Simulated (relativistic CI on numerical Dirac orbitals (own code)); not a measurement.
**Radial parameters of U LXIV**

Method of calculation: Dirac-Coulomb-Breit CI, orbitals from a KLI potential per configuration, model QED, unscaled Slater integrals (own radial code, finite nucleus).

Slater integrals F^k, G^k are unscaled and averaged over j, outside the closed core [Ar]; ζ comes from projecting the Hamiltonian with its Breit term on Σ l·s of the shell.

- 3d¹⁰4p: ζ(4p) = 1.7358e+06 cm⁻¹; <r>(4p) = 0.2938, <r^2>(4p) = 0.09816 (bohr units).
- 3d¹⁰4d: ζ(4d) = 213160 cm⁻¹; <r>(4d) = 0.29, <r^2>(4d) = 0.0964 (bohr units).
- 3d¹⁰4f: ζ(4f) = 45267 cm⁻¹; <r>(4f) = 0.2626, <r^2>(4f) = 0.0773 (bohr units).

Averages of the first 10 configurations, taken without configuration mixing, which lowers the lowest level and can move excited configurations by several eV; other configurations of the list can lie among them:

```json
{"Configuration": "3d¹⁰4s", "Parity": "even", "States": "2", "Average energy above the lowest level (eV)": "0.1"}
{"Configuration": "3d¹⁰4p", "Parity": "odd", "States": "6", "Average energy above the lowest level (eV)": "361.9"}
{"Configuration": "3d¹⁰4d", "Parity": "even", "States": "10", "Average energy above the lowest level (eV)": "721.2"}
{"Configuration": "3d¹⁰4f", "Parity": "odd", "States": "14", "Average energy above the lowest level (eV)": "981.1"}
{"Configuration": "3d¹⁰5s", "Parity": "even", "States": "2", "Average energy above the lowest level (eV)": "1826.1"}
{"Configuration": "3d¹⁰5p", "Parity": "odd", "States": "6", "Average energy above the lowest level (eV)": "2000.5"}
{"Configuration": "3d¹⁰5d", "Parity": "even", "States": "10", "Average energy above the lowest level (eV)": "2173.6"}
{"Configuration": "3d¹⁰5f", "Parity": "odd", "States": "14", "Average energy above the lowest level (eV)": "2292.4"}
{"Configuration": "3d¹⁰5g", "Parity": "even", "States": "18", "Average energy above the lowest level (eV)": "2354.3"}
{"Configuration": "3d⁹4p²", "Parity": "even", "States": "150", "Average energy above the lowest level (eV)": "3470.4"}
```

Timing: the calculation behind this took 0.89 s of wall time on one thread (processor not recorded).
